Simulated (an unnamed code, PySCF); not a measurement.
Species: CH2N, net charge 0, doublet state. SMILES: [CH2][N]
Coordinates optimised at B3LYP-D3(BJ)/def2-TZVP (unnamed code):
```
C
N 1 1.2376
H 1 1.0983 2 121.58
H 1 1.0983 3 116.84 2 -180.00
```
Charge 0, spin multiplicity 2.

Dipole moments at this geometry, in debye (magnitudes).

```json
[
 {"level": "HF/def2-TZVPD", "program": "PySCF", "dipole (D)": "2.47"},
 {"level": "SVWN5/def2-TZVPD", "program": "unnamed code", "dipole (D)": "2.57"},
 {"level": "TPSSh/def2-TZVPD", "program": "PySCF", "dipole (D)": "[?]"},
 {"level": "r2SCANh/def2-TZVPD", "program": "unnamed code", "dipole (D)": "2.50"},
 {"level": "r2SCAN0/def2-TZVPD", "program": "unnamed code", "dipole (D)": "2.51"},
 {"level": "PW6B95/def2-TZVPD", "program": "PySCF", "dipole (D)": "2.48"},
 {"level": "MN15/def2-TZVPD", "program": "PySCF", "dipole (D)": "2.50"},
 {"level": "HSE06/def2-TZVPD", "program": "unnamed code", "dipole (D)": "2.49"},
 {"level": "CAM-B3LYP/def2-TZVPD", "program": "unnamed code", "dipole (D)": "2.55"},
 {"level": "CCSD(T)/aug-cc-pVDZ", "program": "unnamed code", "dipole (D)": "[?]"}
]
```

**Question.** Fill in the missing entries.

**Answer.** 
- TPSSh/def2-TZVPD, dipole (D): 2.46
- CCSD(T)/aug-cc-pVDZ, dipole (D): 2.45
